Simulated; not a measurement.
Sr III, configuration [Ar] 3d10 4s1 4p6 4d1 (not the ground configuration).

All-electron calculation, Dirac Kohn-Sham, PBE, spin-unpolarised, spherical densities, finite nucleus; open shells fill j = l - 1/2 first; Fermi nuclear charge, rms radius 4.224 fm. Program: a radial shooting solver on a logarithmic mesh with Libxc functionals.

Energy parts (eV):
| part | energy |
|---|---|
| total | -86466.782 |
| kinetic | 89065.310 |
| electron-nucleus | -207996.037 |
| Hartree | 35308.225 |
| exchange-correlation | -2844.280 |

Orbitals (lengths in bohr, moments of r in powers of bohr; r(90%) holds 90 % of the orbital's charge):
[
 {"orbital": "1s1/2", "occ.": "2", "eigenvalue (eV)": "-15950.78", "<r^2>": "0.002067", "r(90%)": "0.0701", "<1/r>": "39.00", "<r>": "0.03916"},
 {"orbital": "2s1/2", "occ.": "2", "eigenvalue (eV)": "-2176.377", "<r^2>": "0.03501", "r(90%)": "0.267", "<1/r>": "8.780", "<r>": "0.1722"},
 {"orbital": "2p1/2", "occ.": "2", "eigenvalue (eV)": "-1982.415", "<r^2>": "0.02669", "r(90%)": "0.241", "<1/r>": "8.751", "<r>": "0.1475"},
 {"orbital": "2p3/2", "occ.": "4", "eigenvalue (eV)": "-1913.998", "<r^2>": "0.02810", "r(90%)": "0.247", "<1/r>": "8.411", "<r>": "0.1516"},
 {"orbital": "3s1/2", "occ.": "2", "eigenvalue (eV)": "-353.0613", "<r^2>": "0.2776", "r(90%)": "0.729", "<1/r>": "2.935", "<r>": "0.4917"},
 {"orbital": "3p1/2", "occ.": "2", "eigenvalue (eV)": "-282.5985", "<r^2>": "0.2817", "r(90%)": "0.746", "<1/r>": "2.826", "<r>": "0.4910"},
 {"orbital": "3p3/2", "occ.": "4", "eigenvalue (eV)": "-272.1011", "<r^2>": "0.2935", "r(90%)": "0.762", "<1/r>": "2.745", "<r>": "0.5014"},
 {"orbital": "3d3/2", "occ.": "4", "eigenvalue (eV)": "-148.4233", "<r^2>": "0.2988", "r(90%)": "0.802", "<1/r>": "2.523", "<r>": "0.4952"},
 {"orbital": "3d5/2", "occ.": "6", "eigenvalue (eV)": "-146.5891", "<r^2>": "0.3031", "r(90%)": "0.808", "<1/r>": "2.502", "<r>": "0.4989"},
 {"orbital": "4s1/2", "occ.": "1", "eigenvalue (eV)": "-58.1084", "<r^2>": "2.019", "r(90%)": "1.95", "<1/r>": "1.010", "<r>": "1.335"},
 {"orbital": "4p1/2", "occ.": "2", "eigenvalue (eV)": "-40.3468", "<r^2>": "2.564", "r(90%)": "2.22", "<1/r>": "0.8899", "<r>": "1.496"},
 {"orbital": "4p3/2", "occ.": "4", "eigenvalue (eV)": "-39.0983", "<r^2>": "2.667", "r(90%)": "2.27", "<1/r>": "0.8694", "<r>": "1.526"},
 {"orbital": "4d3/2", "occ.": "1", "eigenvalue (eV)": "-15.1677", "<r^2>": "6.164", "r(90%)": "3.58", "<1/r>": "0.5745", "<r>": "2.281"},
 {"orbital": "4d5/2", "occ.": "0", "eigenvalue (eV)": "-15.0673", "<r^2>": "6.240", "r(90%)": "3.60", "<1/r>": "0.5706", "<r>": "2.295"},
 {"orbital": "5s1/2", "occ.": "0", "eigenvalue (eV)": "-14.6286", "<r^2>": "13.27", "r(90%)": "4.94", "<1/r>": "0.3763", "<r>": "3.440"},
 {"orbital": "5p1/2", "occ.": "0", "eigenvalue (eV)": "-10.8751", "<r^2>": "18.55", "r(90%)": "5.85", "<1/r>": "0.3171", "<r>": "4.065"},
 {"orbital": "5p3/2", "occ.": "0", "eigenvalue (eV)": "-10.6983", "<r^2>": "19.07", "r(90%)": "5.93", "<1/r>": "0.3123", "<r>": "4.124"}
]

The highest occupied level is 4d3/2 at -15.168 eV. The density falls to 0.001 e/bohr^3 at r = 3.64 bohr. The electron density at the nucleus is 6.091e+04 e/bohr^3. Summed over all electrons, <r^2> = 29.53 bohr^2, which gives a Langevin (diamagnetic) susceptibility term of -23.4 x 10^-6 cm^3/mol.

Run time: the run behind this took 0.12 s of wall time on one thread (processor not recorded).
